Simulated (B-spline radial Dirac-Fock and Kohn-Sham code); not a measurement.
How the settings move the core levels of Md⁶⁺

ΔSCF core binding energies without Breit or QED terms, calculated with an atomic code on a B-spline grid. Keys: rel is the Hamiltonian (dirac, or spin-free x2c and nr, where L3 and M5 stand for the whole 2p and 3d shells), method is hf or an exchange,correlation pair (spin-unpolarised, also for the hole states), nuc the nuclear model, radius_factor scales its radius, rmax is the box in bohr, h the logarithmic mesh step, order the B-spline order, points the quadrature points per cell, c_factor scales the speed of light, and damp, ndamp, maxit and tol steer the iteration. The run stops when the commutator error falls below 10·tol·max(1, Z/10), or the numerical noise floor, and the energy has settled to about 1e-8 Ha; the virial ratio is −V/T.

Base input:

```json
{"items": [{"Z": 101, "q": 6, "cfg": [[1, 0, 2], [2, 0, 2], [2, 1, 6], [3, 0, 2], [3, 1, 6], [3, 2, 10], [4, 0, 2], [4, 1, 6], [4, 2, 10], [4, 3, 14], [5, 0, 2], [5, 1, 6], [5, 2, 10], [5, 3, 9], [6, 0, 2], [6, 1, 6]], "A": 258, "rrms": 5.8921, "do": "settings", "holes": ["K", "L3", "M5"],
  "settings": [{"rel": "dirac", "method": "hf", "nuc": "fermi", "radius_factor": 1.0, "rmax": 45.0, "h": 0.3, "order": 8, "points": 10, "c_factor": 1.0, "maxit": 60, "damp": 0.5, "ndamp": 3, "tol": 1e-08}]}]}
```

The ground state converged in 11 iterations, with total energy -35784.96023 Ha, virial ratio 1.77192 and highest orbital energy -98.92 eV. ΔSCF binding energies: K (1s) 146649.7 eV, L3 (2p3/2) 21537.2 eV, M5 (3d5/2) 4730.2 eV.

Changes from the base run:

```tsv
changed setting	Δ total energy (Ha)	Δ K (eV)	Δ L3 (eV)	Δ M5 (eV)	iterations
nuc = "sphere"	+0.09559	-0.98	+0.01	0.00	11
nuc = "sphere"; radius_factor = 1.2; rmax = 60.0	+12.80341	-131.67	+0.78	+0.21	11
c_factor = 10.0	?	?	?	?	?
order = 6; damp = 0.0; tol = 0.0001	+0.00424	0.00	0.00	+0.01	10
order = 6	+0.00424	0.00	0.00	+0.01	11
method = "lda,"	+10.31553	+5.34	-70.99	-37.30	10
h = 0.5	+2.34515	+6.22	+4.03	+4.93	11
```

**Question.** What does the change c_factor = 10.0 do?

**Answer.** The total energy moves by +3737.85276 Ha and the binding energies by K -23797.67 eV, L3 -288.60 eV, M5 +141.54 eV; the run takes 10 iterations.
